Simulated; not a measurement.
The gradient vanishes at this geometry of C2H5N (point group Cs).

```xyz
8

C     -0.0008    -0.0479     0.4343
N      1.2184     0.1103    -0.1812
C     -1.2113    -0.0724    -0.1545
H      0.0766    -0.1618     1.5193
H      2.0739     0.1142     0.3513
H      1.2856     0.2255    -1.1832
H     -1.3360     0.0365    -1.2335
H     -2.1065    -0.2044     0.4477
```
Charge 0, spin multiplicity 1.

A frequency calculation with PBE/def2-TZVP, restricted as run follows. What does it show?

First-order saddle, 405i cm⁻¹. Vibrational wavenumbers (cm⁻¹): 405i, 411, 444, 670, 739, 925, 950, 1035, 1248, 1295, 1403, 1590 (the lowest ones). The lowest imaginary mode moves mainly H5, H6. Stepping along it and relaxing lowers the energy by 0.032 eV: the bonds are kept (that point against this one: another conformation, C–C–N–H torsions 18/152° against 0/180°), and the point group is then C1 (minimum). Another start of this set ends 0.091 eV lower than the final point ([H]/N=C/C; Cs).
